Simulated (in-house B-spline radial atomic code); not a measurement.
Whole-atom quantities along the 70-electron series, configuration [Xe] 4f14 5d2. Computed with an all-electron radial atomic-structure program (B-spline basis): non-relativistic Hartree-Fock, average of the configuration, point nuclei.

For ions that NIST doesn't list, the configuration is carried over from the isoelectronic series.

This level leaves out relativity, spin-orbit splitting included, which matters for heavy ions.

| ion | Z | E/Z² (Eh) | Σ<r²> (bohr²) | n(0)/Z³ (bohr⁻³) | Lamb diamagnetic shielding (ppm) | repulsion over attraction |
| --- | --- | --- | --- | --- | --- | --- |
| Sg36+ | 106 | -3.1435 | 6.8104 | 0.72538 | 13510.2 | 0.12441 |
| Bh37+ | 107 | -3.1519 | 6.6072 | 0.72561 | 13659.6 | 0.12349 |
| Hs38+ | 108 | -3.1601 | 6.4134 | 0.72584 | 13809 | 0.12259 |
| Mt39+ | 109 | -3.1682 | 6.2283 | 0.72606 | 13958.5 | 0.12169 |
| Ds40+ | 110 | -3.1762 | 6.0514 | 0.72628 | 14107.9 | 0.12081 |
| Rg41+ | 111 | -3.1841 | 5.8822 | 0.7265 | 14257.2 | 0.11993 |
| Cn42+ | 112 | -3.1919 | 5.7203 | 0.72671 | 14406.6 | 0.11907 |
| Fl44+ | 114 | -3.2071 | 5.4165 | 0.72713 | 14705.3 | 0.11737 |
| Mc45+ | 115 | -3.2145 | 5.2739 | 0.72733 | 14854.7 | 0.11654 |
| Lv46+ | 116 | -3.2218 | 5.137 | 0.72753 | 15004 | 0.11572 |
| Ts47+ | 117 | -3.229 | 5.0056 | 0.72773 | 15153.3 | 0.11491 |
| Og48+ | 118 | -3.2361 | 4.8793 | 0.72793 | 15302.7 | 0.11411 |

Task: With what power of Z does the column «Σ<r²> (bohr²)» change over this range?

Result: A fit of the logarithm of its size against log Z from Z = 106 to 118 has slope -3.11. Unscreened non-relativistic hydrogenic orbitals would give -2.

Timing: 12 timed runs behind this took 0.07 to 0.25 s of wall time each (median 0.11 s), on one thread (processor not recorded).
